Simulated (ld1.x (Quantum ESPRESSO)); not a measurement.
**erbium: TM pseudisation with PBEsol, fully relativistic reference atom.**

| Quantity | Value |
| --- | --- |
| Element | erbium (Er) |
| Generator | ld1.x (Quantum ESPRESSO) 7.5 |
| Type | norm-conserving Troullier–Martins (Kleinman–Bylander form) |
| Functional | PBEsol |
| Relativity | fully relativistic |
| Frozen core | [Kr] 4d10 |
| Valence charge | 22 |
| Reference configuration | 4f12 5s2 5p6 5d0 6s1 6p0 (charge +1) |
| Partial waves | 5p (bound): rc 2.10 bohr; 5d (bound, empty): rc 2.40 bohr; 4f (bound): rc 1.35 bohr; 5s (bound): rc 2.20 bohr |
| Local potential | the s channel |
| Core correction | Bessel-smoothed model core, default radius (core density twice the valence density) |

Open shells are filled in proportion to 2j + 1 (rel_dist='average').

Occupied shells without a wave of their own: 6s. They enter only through the test configuration that unscreens the potential, and ld1.x also counts them in the model core charge.

All-electron outer shells of the reference configuration (PBEsol, scalar-relativistic, ld1.x):

```tsv
shell	level (eV)	outermost node (bohr)	outermost maximum (bohr)
4p	-320.80	0.27	0.49
4d	-171.80	0.25	0.51
5s	-58.57	0.60	1.11
5p	-33.07	0.65	1.28
4f	-9.77	–	0.51
6s	-9.05	1.51	3.14
5d	-6.68	0.73	1.97
6p	-5.44	1.84	4.13
```

Task: Does this generation succeed?

Result: No. ld1.x (Quantum ESPRESSO) 7.5 stopped with "run_pseudo: Errors in PS-KS equation": the pseudo-atom solver did not find the valence states with the expected number of nodes, which is the usual sign of a ghost state. Before that it printed "Warning: n=4, l=3 expected 0 nodes, found 1".

The calculation behind this lasted 1.2 s of wall time on one thread (processor not recorded).
